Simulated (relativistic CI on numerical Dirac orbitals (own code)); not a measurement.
## Level scheme of Hs⁵⁷⁺

These numbers are calculated, not measured: Dirac-Coulomb-Breit CI, orbitals from a KLI potential per configuration, model QED (radiative potential, 1s self-energy scaled to tabulated hydrogen-like ionisation energies), unscaled Slater integrals (own radial code, finite nucleus).

CI space (outside the closed core [Ar] 3d10): 4s2.4p6.4d10.4f5, 4s2.4p6.4d9.4f6, 4s2.4p6.4d10.4f4.5s, 4s2.4p5.4d10.4f6, 4s2.4p6.4d10.4f4.5p, 4s2.4p6.4d10.4f3.5s2, 4s.4p6.4d10.4f6, 4s2.4p6.4d10.4f3.5s.5p, 4s2.4p6.4d10.4f4.5d, 4s2.4p6.4d10.4f3.5s.5d, 4s2.4p6.4d10.4f3.5p2, 4p6.4d10.4f7, 4s2.4p5.4d10.4f4.5s2. Levels of other configurations are missing.

```tsv
No.	Configuration	Term	J	E (eV)	%	Landé g	Lifetime (s)
41	4s2.4p6.4d10.4f5	2F°	7/2	78.953	25	1.132	3.70e-06
42	4s2.4p6.4d10.4f5	4G°	5/2	80.016	42	1.061	1.75e-06
43	4s2.4p6.4d10.4f5	2H°	11/2	80.263	34	0.979	3.91e-06
44	4s2.4p6.4d10.4f5	4H°	7/2	81.365	35	0.872	6.43e-06
45	4s2.4p6.4d10.4f5	2D°	3/2	81.399	30	1.229	3.45e-06
46	4s2.4p6.4d10.4f5	2H°	11/2	82.326	38	1.058	4.97e-06
47	4s2.4p6.4d10.4f5	2G°	9/2	82.730	28	1.029	1.21e-05
48	4s2.4p6.4d10.4f5	2D°	5/2	83.075	36	1.202	5.94e-06
49	4s2.4p6.4d10.4f5	4G°	7/2	83.192	25	1.112	2.59e-06
50	4s2.4p6.4d10.4f5	2I°	13/2	83.228	29	1.041	5.50e-06
51	4s2.4p6.4d10.4f5	4P°	1/2	87.492	48	1.359	1.63e-06
52	4s2.4p6.4d10.4f5	4F°	3/2	88.310	31	1.048	1.40e-06
53	4s2.4p6.4d10.4f5	4I°	9/2	89.130	22	1.004	1.82e-06
54	4s2.4p6.4d10.4f5	6P°	7/2	89.688	34	1.225	3.01e-06
55	4s2.4p6.4d10.4f5	4I°	13/2	90.046	28	1.086	3.08e-06
56	4s2.4p6.4d10.4f5	2L°	17/2	92.054	39	1.063	2.41e-05
57	4s2.4p6.4d10.4f5	2H°	11/2	92.594	29	1.085	8.07e-06
58	4s2.4p6.4d10.4f5	2H°	9/2	94.335	32	0.996	1.02e-05
59	4s2.4p6.4d10.4f5	2K°	15/2	96.032	31	1.088	1.26e-05
60	4s2.4p6.4d10.4f5	2I°	13/2	97.709	42	1.054	1.05e-05
61	4s2.4p6.4d10.4f5	2H°	11/2	98.040	34	1.096	8.18e-06
62	4s2.4p6.4d10.4f5	4D°	5/2	98.263	34	1.170	3.61e-06
63	4s2.4p6.4d10.4f5	2F°	7/2	98.446	36	1.121	6.15e-06
64	4s2.4p6.4d10.4f5	4F°	9/2	98.498	28	1.128	4.47e-06
65	4s2.4p6.4d10.4f5	4F°	5/2	99.907	35	1.012	3.10e-06
66	4s2.4p6.4d10.4f5	6H°	15/2	100.225	33	1.079	1.15e-06
67	4s2.4p6.4d10.4f5	4I°	11/2	100.317	33	1.061	8.30e-07
68	4s2.4p6.4d10.4f5	6H°	13/2	101.446	34	1.059	1.13e-06
69	4s2.4p6.4d10.4f5	2P°	3/2	101.457	30	1.270	6.84e-06
70	4s2.4p6.4d10.4f5	6F°	7/2	102.909	26	1.035	7.72e-07
```

Energies count from the lowest computed level; ° marks odd parity; lifetimes are radiative, by E1, M1, E2, M2, E3 decay to levels of this space only.

The mean weight of the leading LS term, summed over parents, in these 30 levels is 33 %, and that of the leading jj configuration (from the same eigenvectors) 92 %, so jj coupling describes them better and the LS labels are nominal.

At this charge energies of transitions that change n are usually good to better than 1 %, and those within a shell (Δn = 0) to a few per cent.

LS names give the leading component of a level, which can be under half, so a name can repeat, a term be missing and a line seem to break the LS rules.

Run time: the run behind this took 12 s (wall time) on one thread (processor not recorded).
